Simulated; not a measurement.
All-electron atom: Fl56+ in [Xe] 4f1 5d1 6s2 (not the ground configuration). All-electron calculation, Dirac Kohn-Sham, PBE, spin-unpolarised, spherical densities, finite nucleus; open shells are shared between the two j in proportion to 2j + 1; Fermi nuclear charge, rms radius 6.1 fm (estimated from 0.836 A^(1/3) + 0.57 fm). Program: a radial shooting solver on a logarithmic mesh with Libxc functionals.

Unscreened Slater integrals over Kohn-Sham orbitals (cm^-1). Large and small components are both included. Empty in this configuration: 5f5/2.

integral,value
"F0(6s1/2,6s1/2)",322300
"F0(6s1/2,5d5/2)",362790
"G2(6s1/2,5d5/2)",59477
"F0(6s1/2,5d3/2)",365770
"G2(6s1/2,5d3/2)",53580
"F0(6s1/2,5p3/2)",365000
"G1(6s1/2,5p3/2)",50290
"F0(6s1/2,5f5/2)",365610
"G3(6s1/2,5f5/2)",54000
"F0(5d5/2,5d5/2)",443240
"F2(5d5/2,5d5/2)",229010
"F4(5d5/2,5d5/2)",159230
"F0(5d5/2,5d3/2)",449490
"F2(5d5/2,5d3/2)",231570
"G2(5d5/2,5d3/2)",229340
"G4(5d5/2,5d3/2)",159620
"F0(5d5/2,5p3/2)",447770
"F2(5d5/2,5p3/2)",232700
"G1(5d5/2,5p3/2)",295190
"G3(5d5/2,5p3/2)",189160
"F0(5d5/2,5f5/2)",448750
"F2(5d5/2,5f5/2)",228020
"F4(5d5/2,5f5/2)",156110
"G1(5d5/2,5f5/2)",263720
"G3(5d5/2,5f5/2)",175110
"G5(5d5/2,5f5/2)",130430
"F0(5d3/2,5d3/2)",456190
"F2(5d3/2,5d3/2)",235090
"F0(5d3/2,5p3/2)",454290
"F2(5d3/2,5p3/2)",235810
"G1(5d3/2,5p3/2)",295370
"G3(5d3/2,5p3/2)",190240
"F0(5d3/2,5f5/2)",455460
"F2(5d3/2,5f5/2)",231900
"G1(5d3/2,5f5/2)",277230
"G3(5d3/2,5f5/2)",182120
"F0(5p3/2,5p3/2)",452960
"F2(5p3/2,5p3/2)",238050
"F0(5p3/2,5f5/2)",453670
"F2(5p3/2,5f5/2)",232950
"G2(5p3/2,5f5/2)",211710
"G4(5p3/2,5f5/2)",152190
"F0(5f5/2,5f5/2)",456630
"F2(5f5/2,5f5/2)",233660
"F4(5f5/2,5f5/2)",160360

The run behind this needed 0.19 s of wall time on one thread (processor not recorded).
